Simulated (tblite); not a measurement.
Compound: C₆H₇F₃Si.
SMILES with atom numbers: `[CH:1]#[C:2][C@@H:3]1[CH2:4][SiH2:5][C@H:6]([F:7])[C:8]1([F:9])[F:10]` (hydrogens: H11 on C1; H12 on C3; H13, H14 on C4; H15, H16 on Si5; H17 on C6)

Computed with GFN2-xTB (tblite), gas phase: L-BFGS steps from a force-field or distance-geometry start until the largest atomic force falls under 0.01 eV/Å.

Step 14: E = -878.1290 eV
```
atom  x, y, z in Å  |  force x, y, z in eV/Å
C1      2.9264    0.9417    0.3016    0.088   0.048  -0.045
C2      1.8571    0.4574    0.5244   -0.090  -0.059   0.008
C3      0.5573   -0.1112    0.8186    0.017   0.004   0.046
C4      0.2729   -1.3874   -0.0078    0.012   0.002  -0.015
Si5    -1.4457   -1.1456   -0.7991   -0.011  -0.045   0.027
C6     -1.1910    0.7595   -0.8055    0.051   0.015   0.035
F7     -0.2923    1.1013   -1.7939   -0.001   0.016  -0.037
C8     -0.5549    0.9268    0.5644   -0.026   0.038   0.041
F9     -0.1617    2.1955    0.8356    0.038  -0.014  -0.009
F10    -1.5686    0.6866    1.4652   -0.027  -0.002   0.058
H11     3.8630    1.3686    0.1041    0.019  -0.006  -0.024
H12     0.5237   -0.3386    1.8914   -0.007   0.008  -0.012
H13     1.0245   -1.4766   -0.7955    0.017   0.039  -0.001
H14     0.3781   -2.2751    0.6147   -0.057   0.043   0.001
H15    -2.5421   -1.4500    0.1096   -0.097  -0.061   0.027
H16    -1.6089   -1.6766   -2.1419    0.056   0.031  -0.065
H17    -2.0447    1.4357   -0.8958    0.017  -0.057  -0.036
```

Step 15: E = -878.1304 eV
```
atom  x, y, z in Å  |  force x, y, z in eV/Å
C1      2.9267    0.9414    0.3001   -0.036  -0.008  -0.020
C2      1.8556    0.4580    0.5229    0.069  -0.002   0.004
C3      0.5580   -0.1107    0.8215   -0.020   0.010  -0.013
C4      0.2733   -1.3861   -0.0065   -0.004   0.012  -0.009
Si5    -1.4455   -1.1487   -0.7982   -0.034  -0.004   0.015
C6     -1.1914    0.7583   -0.8030    0.052   0.009   0.011
F7     -0.2926    1.0985   -1.7918    0.009   0.011  -0.051
C8     -0.5538    0.9281    0.5650   -0.028   0.003   0.064
F9     -0.1604    2.1964    0.8343    0.045   0.005  -0.008
F10    -1.5662    0.6885    1.4665   -0.054  -0.003   0.079
H11     3.8632    1.3675    0.1014    0.022  -0.003  -0.028
H12     0.5230   -0.3384    1.8936    0.002   0.011  -0.001
H13     1.0239   -1.4740   -0.7949    0.026   0.034  -0.002
H14     0.3777   -2.2726    0.6159   -0.044   0.011   0.013
H15    -2.5484   -1.4577    0.1028   -0.073  -0.052   0.024
H16    -1.6074   -1.6738   -2.1445    0.063   0.034  -0.048
H17    -2.0427    1.4372   -0.8949    0.005  -0.068  -0.029
```

Step 16: E = -878.1319 eV
```
atom  x, y, z in Å  |  force x, y, z in eV/Å
C1      2.9270    0.9412    0.2980   -0.138  -0.055   0.002
C2      1.8546    0.4583    0.5215    0.194   0.049   0.002
C3      0.5584   -0.1099    0.8243   -0.045   0.015  -0.061
C4      0.2735   -1.3845   -0.0054   -0.024   0.021  -0.002
Si5    -1.4461   -1.1520   -0.7969   -0.055   0.035  -0.002
C6     -1.1908    0.7572   -0.8002    0.033  -0.009  -0.015
F7     -0.2927    1.0960   -1.7907    0.014   0.002  -0.042
C8     -0.5531    0.9295    0.5668   -0.021  -0.030   0.064
F9     -0.1581    2.1973    0.8328    0.040   0.021   0.003
F10    -1.5647    0.6904    1.4695   -0.057   0.007   0.077
H11     3.8637    1.3664    0.0980    0.017  -0.003  -0.030
H12     0.5224   -0.3380    1.8957    0.014   0.010   0.011
H13     1.0238   -1.4705   -0.7943    0.026   0.024   0.003
H14     0.3763   -2.2698    0.6174   -0.025  -0.018   0.020
H15    -2.5562   -1.4667    0.0963   -0.033  -0.038   0.008
H16    -1.6044   -1.6701   -2.1480    0.068   0.039  -0.019
H17    -2.0406    1.4373   -0.8947   -0.008  -0.070  -0.021
```

Problem. Estimate the geometry and energy of step 17. (The exact step hangs on the optimiser's Hessian estimate; all steps are aligned on step 16, rigid shifts and turns removed.)

Solution. E = -878.1336 eV, largest force 0.239 eV/Å
```
atom  x, y, z in Å  |  force x, y, z in eV/Å
C1      2.9271    0.9411    0.2952   -0.171  -0.072   0.011
C2      1.8545    0.4586    0.5204    0.229   0.067   0.011
C3      0.5584   -0.1087    0.8267   -0.048   0.012  -0.076
C4      0.2733   -1.3825   -0.0042   -0.041   0.020   0.003
Si5    -1.4477   -1.1547   -0.7954   -0.063   0.061  -0.017
C6     -1.1893    0.7559   -0.7972    0.002  -0.027  -0.031
F7     -0.2923    1.0930   -1.7903    0.011  -0.008  -0.012
C8     -0.5529    0.9309    0.5700   -0.008  -0.045   0.040
F9     -0.1545    2.1984    0.8310    0.019   0.022   0.021
F10    -1.5640    0.6924    1.4743   -0.036   0.028   0.051
H11     3.8644    1.3648    0.0937    0.007  -0.007  -0.030
H12     0.5218   -0.3374    1.8976    0.027   0.010   0.017
H13     1.0240   -1.4657   -0.7933    0.015   0.007   0.012
H14     0.3740   -2.2670    0.6195   -0.004  -0.035   0.017
H15    -2.5656   -1.4775    0.0891    0.013  -0.017  -0.012
H16    -1.5996   -1.6651   -2.1521    0.069   0.044   0.011
H17    -2.0386    1.4355   -0.8948   -0.022  -0.061  -0.014
```

The energy changes by -0.0016 eV. The first-order estimate −F·Δx gives -0.0023 eV and the mean of the old and new forces, exact on a quadratic surface, -0.0016 eV. The step makes an angle of 73° with the force vector and moves no atom by more than 0.016 Å.

The cost below is that of the whole relaxation. Hardware: one thread of an Arm Neoverse V1, shared host with 32 logical CPUs at a one-minute load of 24. Cost: 0.82 s of wall time.
